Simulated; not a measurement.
Geometry optimisation, DFT PBEsol, scalar-relativistic, plane waves, PAW.

input.yaml

```yaml
crystal:
  lattice:
    - [0.0, 5.43, 5.43]
    - [5.43, 0.0, 5.43]
    - [5.43, 5.43, 0.0]
  atoms:
    - { symbol: Si, position: [0.0, 0.0, 0.0] }
    - { symbol: Si, position: [0.125, 0.125, 0.125] }
    - { symbol: Si, position: [0.0, 0.0, 0.5] }
    - { symbol: Si, position: [0.125, 0.125, 0.625] }
    - { symbol: Si, position: [0.0, 0.5, 0.0] }
    - { symbol: Si, position: [0.125, 0.625, 0.125] }
    - { symbol: Si, position: [0.0, 0.5, 0.5] }
    - { symbol: Si, position: [0.125, 0.625, 0.625] }
    - { symbol: Si, position: [0.5, 0.0, 0.0] }
    - { symbol: Si, position: [0.625, 0.125, 0.125] }
    - { symbol: Si, position: [0.5, 0.0, 0.5] }
    - { symbol: Si, position: [0.625, 0.125, 0.625] }
    - { symbol: Si, position: [0.5, 0.5, 0.0] }
    - { symbol: Si, position: [0.625, 0.625, 0.125] }
    - { symbol: Si, position: [0.5, 0.5, 0.5] }
    - { symbol: Si, position: [0.625, 0.625, 0.625] }
    - { symbol: F, position: [0.7533862, 0.2481132, 0.2541595] }
total_charge: -1
basis:
  ecutwfc: 420.0
kpoints:
  mp_grid: { grid: [2, 2, 2] }
hamiltonian:
  xc: pbesol
  pseudopotentials: { kind: paw, paw: { folder: soft_1 } }
scf:
  occupations: { method: gaussian, width: 0.05 }
  lower_state_search: "off"
relax:
  f_tol: 0.03
  max_steps: 60
  adjacent_minimum: "off"
output:
  write_density: true
  write_potential: true
  elf: true
  volumetric_format: npy
```

Launched with:

```bash
$ dft run input.yaml --threads 1 --pin off --max-ram 3072MiB --backend cpu --events-out ev --progress --plain --runs-dir out
```

Question: Where does it end, and by what steps?

Answer: The forces met the threshold. Limits of this set-up: PAW files made for another functional, charged cell in a uniform background, uncorrected. After 2 steps the energy has fallen by 0.020 eV; F17 moved furthest, 0.03 Å.

```tsv
step	energy less start (eV)	largest force component (eV/Å)	accepted
0	0.0000	0.202	yes
1	-0.0186	0.064	yes
2	-0.0199	0.023	yes
```

```xyz
17
Lattice="0.0000 5.4300 5.4300 5.4300 0.0000 5.4300 5.4300 5.4300 0.0000" Properties=species:S:1:pos:R:3
Si -0.008 0.001 -0.002
Si 1.360 1.358 1.356
Si 2.716 2.730 0.001
Si 4.062 4.089 1.346
Si 2.718 0.002 2.725
Si 4.062 1.350 4.085
Si 5.431 2.719 2.716
Si 6.801 4.089 4.086
Si -0.002 2.706 2.714
Si 1.351 4.067 4.065
Si 2.713 5.431 2.707
Si 4.070 6.787 4.076
Si 2.715 2.711 5.430
Si 4.077 4.071 6.792
Si 5.441 5.432 5.433
Si 6.801 6.780 6.777
F 2.720 5.447 5.433
```

Whether the end is a true minimum wasn't checked by a vibrational analysis.

Run time: 29 s on 1 thread of Arm Neoverse V2, on a shared host, peak memory 0.53 GiB.
